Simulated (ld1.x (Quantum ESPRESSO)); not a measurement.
**Ir (Z = 77): ultrasoft pseudisation with PBE, scalar-relativistic reference atom.**

Input for ld1.x (Quantum ESPRESSO) 7.5:

```
&input
   title='Ir', zed=77., rel=1, dft='PBE', iswitch=3,
   config='[Xe] 4f14 5d7 6s2 6p0',
   nld=3, rlderiv=4.20, eminld=-3.0, emaxld=5.0, deld=0.02
 /
 &inputp
   pseudotype=3, tm=.true., lloc=-1, rcloc=2.15,
   nlcc=.true., new_core_ps=.true., rcore=1.80,
   which_augfun='PSQ', rmatch_augfun=1.10,
   file_pseudopw='Ir.UPF', file_wfcaegen='ae.wfc', file_wfcncgen='nc.wfc', file_beta='beta', file_chi='chi', file_wfcusgen='us.wfc'
 /
6
6S  1  0   2.00   0.00  2.05  2.20  0.0
6S  1  0   0.00   2.90  2.05  2.20  0.0
6P  2  1   0.00   0.00  3.30  3.85  0.0
6P  2  1   0.00   0.80  3.30  3.85  0.0
5D  3  2   7.00   0.00  1.45  2.05  0.0
5D  3  2   0.00   0.30  1.45  2.05  0.0
 &test
   configts(1)='5d7 6s2 6p0'
 /
```

Command:

```bash
ld1.x < Ir.in > Ir.out
```

The program printed (shortened: banner, matrices, multipoles, cross overlaps and the repeated all-electron block are left out):

```
Program LD1 v.7.5
     --------------------------- All-electron run ----------------------------

     Ir
     scalar relativistic calculation

     atomic number is 77.00
     dft =PBE   lsd =0 sic =0 latt =0  beta=0.20 tr2=1.0E-14
     Exchange-correlation= PBE
                           (   1   4   3   4   0   0   0)
     mesh =1277 r(mesh) = 100.10249 a.u. xmin = -7.00 dx = 0.01250
     1 Ry =  13.60569312 eV, c = 137.03599908

     n l     nl                  e(Ry)          e(Ha)          e(eV)
     1 0     1S 1( 2.00)     -5596.0956     -2798.0478    -76138.7589
     2 0     2S 1( 2.00)      -978.9318      -489.4659    -13319.0457
     2 1     2P 1( 6.00)      -850.3235      -425.1617    -11569.2402
     3 0     3S 1( 2.00)      -228.9657      -114.4829     -3115.2374
     3 1     3P 1( 6.00)      -191.3673       -95.6836     -2603.6843
     4 0     4S 1( 2.00)       -48.8466       -24.4233      -664.5919
     4 1     4P 1( 6.00)       -36.5182       -18.2591      -496.8553
     3 2     3D 1(10.00)      -150.0207       -75.0104     -2041.1361
     5 0     5S 1( 2.00)        -7.2018        -3.6009       -97.9852
     5 1     5P 1( 6.00)        -4.0202        -2.0101       -54.6982
     4 2     4D 1(10.00)       -21.3872       -10.6936      -290.9872
     4 3     4F 1(14.00)        -4.5710        -2.2855       -62.1919
     5 2     5D 1( 7.00)        -0.5253        -0.2627        -7.1472
     6 0     6S 1( 2.00)        -0.4653        -0.2327        -6.3309
     6 1     6P 1( 0.00)        -0.0894        -0.0447        -1.2160

     final scf error:  5.4E-15 reached in  24 iterations

     Etot =  -35655.108730 Ry,  -17827.554365 Ha, -485112.467649 eV

     Ekin =   39651.015484 Ry,   19825.507742 Ha,  539479.548692 eV
     Encl =  -88486.601676 Ry,  -44243.300838 Ha,-1203921.547905 eV
     Eh   =   13872.563745 Ry,    6936.281873 Ha,  188745.845145 eV
     Exc  =    -692.086283 Ry,    -346.043141 Ha,   -9416.313581 eV

     normalization and overlap integrals

     s(1S/1S) =  1.000000  <r> =   0.0174  <r2> =    0.0004  r(max) =   0.0108
     s(2S/2S) =  1.000000  <r> =   0.0736  <r2> =    0.0064  r(max) =   0.0620
     s(2P/2P) =  1.000000  <r> =   0.0662  <r2> =    0.0054  r(max) =   0.0514
     s(3S/3S) =  1.000000  <r> =   0.1904  <r2> =    0.0415  r(max) =   0.1749
     s(3P/3P) =  1.000000  <r> =   0.1913  <r2> =    0.0424  r(max) =   0.1749
     s(4S/4S) =  1.000000  <r> =   0.4233  <r2> =    0.2022  r(max) =   0.3990
     s(4P/4P) =  1.000000  <r> =   0.4505  <r2> =    0.2307  r(max) =   0.4195
     s(3D/3D) =  1.000000  <r> =   0.1733  <r2> =    0.0352  r(max) =   0.1414
     s(5S/5S) =  1.000000  <r> =   0.9777  <r2> =    1.0729  r(max) =   0.8880
     s(5P/5P) =  1.000000  <r> =   1.1338  <r2> =    1.4555  r(max) =   1.0062
     s(4D/4D) =  1.000000  <r> =   0.4784  <r2> =    0.2647  r(max) =   0.4247
     s(4F/4F) =  1.000000  <r> =   0.5352  <r2> =    0.3510  r(max) =   0.3940
     s(5D/5D) =  1.000000  <r> =   1.7200  <r2> =    3.5688  r(max) =   1.2920
     s(6S/6S) =  1.000000  <r> =   2.8992  <r2> =    9.6485  r(max) =   2.3838
     s(6P/6P) =  1.000000  <r> =   4.6523  <r2> =   25.8301  r(max) =   3.4684

     ------------------------ End of All-electron run ------------------------

     --------------------- Generating US pseudopotential ---------------------

      Generating local potential from pseudized AE potential:
      Matching radius rcloc =   2.1500

      Local pseudo, rcloc= 2.130 Estimated cut-off energy=     5.56 Ry

      Computing core charge for nlcc:

       r > 1.81 : true rho core
      Core charge pseudized with two Bessel functions
      Integrated core pseudo-charge :   9.10
      Wfc-us  6S rcutus= 2.184  Estimated cut-off energy=     8.95 Ry
      Wfc-us  6S rcutus= 2.184  Estimated cut-off energy=    14.38 Ry
      Wfc-us  6P rcutus= 3.881  Estimated cut-off energy=     5.04 Ry
      Wfc-us  6P rcutus= 3.881  Estimated cut-off energy=     8.58 Ry
      Wfc-us  5D rcutus= 2.026  Estimated cut-off energy=    28.32 Ry
      Wfc-us  5D rcutus= 2.026  Estimated cut-off energy=    33.75 Ry

     Q pseudized with Bessel functions
     Expected ecutrho=     299.4544 due to l1=  2   l2=  2

     ------------------- End of pseudopotential generation -------------------

     Computing logarithmic derivative in   4.21001
     Computing logarithmic derivative in   4.21001
     Computing the partial wave expansion
     R is outside the sphere for l=    0 j= 0.00
     R is outside the sphere for l=    0 j= 0.00
     R is outside the sphere for l=    1 j= 0.00
     R is outside the sphere for l=    1 j= 0.00
     R is outside the sphere for l=    2 j= 0.00
     R is outside the sphere for l=    2 j= 0.00

     ---------------------- Testing the pseudopotential ----------------------

     Ir
     scalar relativistic calculation

     atomic number is 77.00   valence charge is  9.00
     dft =PBE   lsd =0 sic =0 latt =0  beta=0.20 tr2=1.0E-14
     mesh =1277 r(mesh) = 100.10249 xmin = -7.00 dx = 0.01250

     n l     nl             e AE (Ry)        e PS (Ry)    De AE-PS (Ry)
     3 2     5D   1( 7.00)       -0.52531       -0.52531        0.00000
     1 0     6S   1( 2.00)       -0.46532       -0.46532        0.00000
     2 1     6P   1( 0.00)       -0.08937       -0.08937        0.00000

     eps = 3.7E-17  iter =  4

     Etot =  -35655.108730 Ry,  -17827.554365 Ha, -485112.467649 eV
     Etotps =   -53.834481 Ry,     -26.917241 Ha,    -732.455429 eV

     Ekin =      23.526464 Ry,      11.763232 Ha,     320.093852 eV
     Encl =     -92.962728 Ry,     -46.481364 Ha,   -1264.822354 eV
     Ehrt =      37.530481 Ry,      18.765241 Ha,     510.628208 eV
     Ecxc =     -22.871657 Ry,     -11.435828 Ha,    -311.184746 eV
     (Ecc =     -12.898581 Ry,      -6.449290 Ha,    -175.494128 eV)
     Epseu=       0.942959 Ry,       0.471480 Ha,      12.829612 eV

     ---------------------- End of pseudopotential test ----------------------
```

Generation and configuration tests took about 5.3 s on one core of a shared server CPU.
